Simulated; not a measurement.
Reactions of C4H8, SMILES `C=CCC`.

Isolated molecules relaxed with PBE0-D4/def2-TZVP; ΔE leaves out vibrations. CCSD(T)/CBS is the MP2 limit (def2-TZVPP, def2-QZVPP) plus CCSD(T) − MP2 in def2-TZVPP, frozen cores. This one scheme is used for every species. Each species was taken in one conformer, which may not be the lowest.

Problem. Order these by ΔE at CCSD(T)/CBS, lowest first. (An estimate is asked.)
A. `C=CCC` + `CC(F)S` → `CSC(C)F` + `C=CC`
B. `C=CCC` + `OCF` → `C=CCOCF` + CH₄
C. `C=CCC` + `O=CN[SiH3]` → `C=CN([SiH3])C=O` + `CC`
D. `C=CCC` + H–F → `C=CCF` + CH₄

Solution. A (+0.7 kcal/mol), C (+3.6 kcal/mol), B (+7.0 kcal/mol), D (+9.9 kcal/mol).

Largest T1 diagnostic: 0.015, for `O=CN[SiH3]`.

Wall-clock times of runs on species here: CCSD(T)/def2-TZVPP single point (12 runs), 0.25 s to 7.5 min each. They ran on 2 to 4 threads of various AMD EPYC, Arm Neoverse and Intel Xeon processors (where recorded), plus one NVIDIA H100 GPU for one of the runs. Some shared hosts and GPUs; development build.
